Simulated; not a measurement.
Input file:

```yaml
crystal:
  periodic: [false, false, false]
  atoms:
    - { symbol: Ge, position_ang: [0.057401, 0.11051, -0.890739] }
    - { symbol: Cl, position_ang: [1.813418, -0.346623, 2.003122] }
    - { symbol: H, position_ang: [2.1182, 0.368613, 0.915459] }
    - { symbol: F, position_ang: [-1.249687, 1.17744, -0.351311] }
    - { symbol: C, position_ang: [-0.99686, -1.580027, -0.772591] }
    - { symbol: H, position_ang: [-1.487609, -1.636979, 0.212979] }
    - { symbol: H, position_ang: [-1.793267, -1.550783, -1.537892] }
    - { symbol: H, position_ang: [-0.378396, -2.47635, -0.933226] }
basis:
  gaussian: { orbitals: def2-SVP }
hamiltonian:
  xc: b3lyp
  dispersion: d4
relax:
  f_tol: 0.03
  max_steps: 50
```

Launched with:

```bash
$ dft run input.yaml --threads 2 --pin off --max-ram 3072MiB --backend cpu --events-out ev --progress --plain --runs-dir out
```

Hardware: 2 threads of Arm Neoverse N1 (shared host).

Task: Roughly how long does this run take, and how much memory?

Result: 2.6 min, with a peak of 0.21 GiB, for 32 ionic steps.
